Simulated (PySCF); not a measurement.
An unknown is described by computed data only.

Formula: C4H11Sb.

* UV, first state: lowest singlet excitation: 5.33 eV (233 nm, f = 0.065) [TDDFT B3LYP/def2-SVPD]
* Triplet: lowest triplet excitation (Tamm–Dancoff): 4.32 eV [TDA B3LYP/def2-SVPD]
* Valence photoelectron: vertical ionisation energy: 8.61 eV [ΔSCF B3LYP/def2-SVPD]
* UV, strongest line: among the 10 lowest singlet transitions: S3 at 5.96 eV (208 nm, f = 0.247) [TDDFT B3LYP/def2-SVPD]
* 13C NMR: chemical shifts (computed TMS as zero) by class: 40.1 (1 C), 35.5 (3 C) ppm [GIAO B3LYP/pcSseg-1 (def2-TZVP on Sb)]
* Dipole: 0.93 D [B3LYP/def2-SVPD]
* Polarisability: 98.0 au [B3LYP/def2-SVPD]
* Rotational structure: rotational constants A, B, C: 4.334, 1.513, 1.512 GHz [PBE0-D3(BJ)/def2-SVP]
* 1H NMR: chemical shifts (computed TMS as zero) by class: 4.05 (2 H), 1.36 (9 H) ppm [GIAO B3LYP/pcSseg-1 (def2-TZVP on Sb)]

Electronic properties: PySCF, gas phase, density fitting. Levels stand in brackets. Geometry: PBE0-D3(BJ)/def2-SVP; no solvent, vibrations or thermal averaging. Atoms past krypton carry effective core potentials; spin–orbit coupling is left out. Each NMR value is the plain mean over a class of atoms that symmetry, rotation or inversion makes alike.

Task: Propose a structure and show how it fits.

Result: 4 carbons fall into 2 classes; from least to most shielded: carbon bonded to 3 C and Sb (40.1 ppm), carbon bonded to C and 3 H (35.5 ppm, 3 C, up to 7.9 ppm apart in this geometry). Hydrogen classes from least to most shielded: 2 H on an antimony bonded to C and 2 H (4.05 ppm), 9 H on 3 like atoms (carbon bonded to C and 3 H) (1.36 ppm, a mean of values up to 0.8 ppm apart in this geometry). The optimised geometry has point group Cs and is an asymmetric top. Structure: `C[C]([SbH2])(C)C` (SbH2(tBu)). Computed isomers that give other values at the same levels: `C[CH2][Sb]([CH3])[CH3]` (rotational constant A: 3.618 GHz; this holds for the one conformer computed). The assignments are read from this structure; whether some other isomer fits the data as well wasn't checked. NMR values of atoms bound to Sb lack the spin–orbit term that these neighbours bring.

Wall time of the runs with 16 atoms in the input: B3LYP/pcSseg-1 Sb:def2-TZVP NMR shielding, 20 s; PBE0-D3(BJ)/def2-SVP geometry optimisation (2 runs), 53 to 55 s each; TDDFT B3LYP/def2-SVPD, 73 s. They ran on one thread of Arm Neoverse V2. Each time covers all that its run computed. The hosts were shared with other jobs, which can slow a run.
